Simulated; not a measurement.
Exchange energies: the exact (Fock) value of the Kohn-Sham orbitals and density-functional approximations, in hartree. Species: Ne [Ne]; Te50+ [He]; Lr3+ [Rn] 5f14; Cl2+ [Ne] 3s2 3p3. All-electron calculation, non-relativistic Kohn-Sham, exchange-only B88, spin-polarised, spherical densities, point nucleus. Program: a radial shooting solver on a logarithmic mesh with Libxc functionals. Every spin shell is full or empty, so the densities are truly spherical. Functionals are evaluated on that one density, not self-consistently.

functional        Ne     Te50+      Lr3+      Cl2+
exact       -12.0287  -32.2685  -519.296  -26.8861
LDA          -10.984   -27.682   -501.85   -24.770
RPBE         -12.107   -32.144   -518.21   -26.886
PW86         -12.171   -32.163   -516.97   -27.012
WC           -11.859   -30.972   -516.53   -26.461
EV93         -12.327   -33.471   -516.47   -27.199
APBE         -12.170   -32.097   -520.43   -27.040
TPSS         -12.126   -32.273   -516.90   -26.938
MS2          -12.109   -32.275   -515.88   -26.907

Timing: 4 timed runs behind this took 0.06 to 0.37 s of wall time each, on one thread (processor not recorded).
